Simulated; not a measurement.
Values are calculated unless marked as measured or tabulated.
The astatine ion At+, 84 electrons, occupied as [Hg] 6p4.

Level of theory: scalar-relativistic Kohn-Sham, SOGGA, spin-polarised, spherical densities, finite nucleus; open shells are filled with parallel spins first (spin-orbit coupling, left out, can overturn this in heavy ions); Fermi nuclear charge, rms radius 5.5391 fm (a radial shooting solver on a logarithmic mesh with Libxc functionals).

Energy parts (eV):
| part | energy |
|---|---|
| total | -621861.49 |
| kinetic | 709873.86 |
| electron-nucleus | -1557194.13 |
| Hartree | 236457.90 |
| exchange-correlation | -10999.11 |

Orbitals (lengths in bohr, moments of r in powers of bohr; r(90%) holds 90 % of the orbital's charge):
| orbital | occ. | eigenvalue (eV) | <r> | r(90%) |
|---|---|---|---|---|
| 1s up | 1 | -95833.63 | 0.01529 | 0.0281 |
| 1s down | 1 | -95833.59 | 0.01529 | 0.0281 |
| 2s up | 1 | -17383.04 | 0.06433 | 0.100 |
| 2s down | 1 | -17383.02 | 0.06433 | 0.100 |
| 2p up | 3 | -14794.36 | 0.05883 | 0.0961 |
| 2p down | 3 | -14794.33 | 0.05883 | 0.0961 |
| 3s up | 1 | -4247.908 | 0.1660 | 0.244 |
| 3s down | 1 | -4247.884 | 0.1660 | 0.244 |
| 3p up | 3 | -3513.080 | 0.1685 | 0.252 |
| 3p down | 3 | -3513.053 | 0.1685 | 0.252 |
| 3d up | 5 | -2795.696 | 0.1528 | 0.237 |
| 3d down | 5 | -2795.671 | 0.1528 | 0.237 |
| 4s up | 1 | -1006.874 | 0.3634 | 0.520 |
| 4s down | 1 | -1006.834 | 0.3634 | 0.520 |
| 4p up | 3 | -766.0810 | 0.3885 | 0.562 |
| 4p down | 3 | -766.0386 | 0.3885 | 0.562 |
| 4d up | 5 | -497.4123 | 0.4065 | 0.604 |
| 4d down | 5 | -497.3648 | 0.4065 | 0.604 |
| 4f up | 7 | -203.4135 | 0.4178 | 0.657 |
| 4f down | 7 | -203.3609 | 0.4177 | 0.657 |
| 5s up | 1 | -195.2219 | 0.7887 | 1.12 |
| 5s down | 1 | -195.1115 | 0.7887 | 1.12 |
| 5p up | 3 | -125.6951 | 0.8951 | 1.28 |
| 5p down | 3 | -125.5822 | 0.8946 | 1.28 |
| 5d up | 5 | -48.5486 | 1.124 | 1.67 |
| 5d down | 5 | -48.2907 | 1.118 | 1.66 |
| 6s up | 1 | -28.3213 | 1.926 | 2.77 |
| 6s down | 1 | -27.1167 | 1.913 | 2.76 |
| 6p up | 3 | -15.0066 | 2.461 | 3.60 |
| 6p down | 1 | -13.6079 | 2.480 | 3.65 |
| 7s up | 0 | -5.4921 | 4.957 | 7.12 |

The highest occupied level is 6p down at -13.608 eV. The density falls to 0.001 e/bohr^3 at r = 4.31 bohr. Summed over all electrons, <r^2> = 63.72 bohr^2, which gives a Langevin (diamagnetic) susceptibility term of -50.5 x 10^-6 cm^3/mol. Spin moment in Bohr magnetons: 2. For comparison, the ionisation energy in NIST's Atomic Spectra Database is 17.88 eV (semi-empirical). In exact Kohn-Sham theory the highest level is minus the ionisation energy, but local and semilocal functionals leave it too shallow, through self-interaction and a potential that decays too fast; potentials with the right tail come closer. The electron density at the nucleus is 3.801e+06 e/bohr^3 (large components only). The spin density at the nucleus is -14.90 e/bohr^3 (1s -0.95, 2s 0.29, 3s 0.28, 4s 0.08, 5s 0.63, 6s -15.24).

Timing: the run behind this needed 0.34 s of wall time on one thread (processor not recorded).
